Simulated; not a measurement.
Mc, configuration [Rn] 5f14 6d10 7s2 7p3 (a chosen configuration; the ground configuration is not known). Method: Dirac Kohn-Sham, RPBE, spin-unpolarised, spherical densities, finite nucleus; open shells are shared between the two j in proportion to 2j + 1; Fermi nuclear charge, rms radius 6.1 fm (estimated from 0.836 A^(1/3) + 0.57 fm); computed with a radial shooting solver on a logarithmic mesh with Libxc functionals.

Unscreened Slater integrals over Kohn-Sham orbitals (hartree). Large and small components are both included.

| integral | value |
|---|---|
| F0(7p3/2,7p3/2) | 0.24825 |
| F2(7p3/2,7p3/2) | 0.13047 |
| F0(7p3/2,7p1/2) | 0.28767 |
| G2(7p3/2,7p1/2) | 0.11972 |
| F0(7p3/2,7s1/2) | 0.30103 |
| G1(7p3/2,7s1/2) | 0.11373 |
| F0(7p3/2,6d5/2) | 0.31342 |
| F2(7p3/2,6d5/2) | 0.093922 |
| G1(7p3/2,6d5/2) | 0.036712 |
| G3(7p3/2,6d5/2) | 0.029811 |
| F0(7p1/2,7p1/2) | 0.36189 |
| F0(7p1/2,7s1/2) | 0.39333 |
| G1(7p1/2,7s1/2) | 0.26088 |
| F0(7p1/2,6d5/2) | 0.42802 |
| G3(7p1/2,6d5/2) | 0.097320 |
| F0(7s1/2,7s1/2) | 0.43642 |
| F0(7s1/2,6d5/2) | 0.49016 |
| G2(7s1/2,6d5/2) | 0.17429 |
| F0(6d5/2,6d5/2) | 0.59371 |
| F2(6d5/2,6d5/2) | 0.31732 |
| F4(6d5/2,6d5/2) | 0.21393 |

Time and hardware: the run behind this took 0.26 s (wall time) on one thread (processor not recorded).
